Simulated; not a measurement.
Task: Coherent X-ray form factor from a spherical all-electron density. All-electron calculation, Dirac Kohn-Sham, XLYP, spin-unpolarised, spherical densities, point nucleus. Program: a radial shooting solver on a logarithmic mesh with Libxc functionals.

sin(theta)/lambda (1/angstrom)  f0 (electrons)
0.05                                    99.064
0.1                                     96.421
0.15                                    92.500
0.2                                     87.827
0.25                                    82.879
0.3                                     77.998
0.4                                     69.155
0.5                                     61.834
0.6                                     55.853
0.8                                     46.752
1                                       40.137
1.25                                    33.891
1.5                                     28.877
2                                       21.153

The species is in the configuration that NIST lists as its ground one. Which atom or ion scatters so?

Result: The nobelium ion No2+, [Rn] 5f14. Extrapolating in s^2 from the first two rows gives f0(0) = 99.9, near the electron count 100; among species with that count, the fall with angle is slower the higher Z, and the table is that of Z = 102; from so few rows the species is fixed only to a neighbour or two.

Timing: the run behind this took 0.28 s of wall time on one thread (processor not recorded).
